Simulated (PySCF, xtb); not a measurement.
Zn(OMe)(NH2) (CH5NOZn), SMILES [Zn]([NH2])[O]C. Other conformers were not sampled.

Harmonic wavenumbers (cm⁻¹) from GFN2-xTB in xtb at its own minimum, in rising order: 55, 70, 96, 121, 211, 354, 477, 620, 670, 1083, 1143, 1146, 1417, 1478, 1487, 1512, 2891, 2902, 2921, 3419, 3456.

**Question.** What does PBE-D3(BJ)/def2-SVP run with PySCF give at its own minimum? (An estimate is asked for; the answer gives what the named calculation found.)

**Answer.** 85, 92, 101, 160, 238, 500, 548, 692, 778, 1120, 1127, 1159, 1418, 1422, 1431, 1497, 2856, 2903, 2958, 3409, 3496. Paired by order, the mean absolute difference is 40 cm⁻¹ and the zero-point energies are 39.4 and 40.0 kcal/mol.
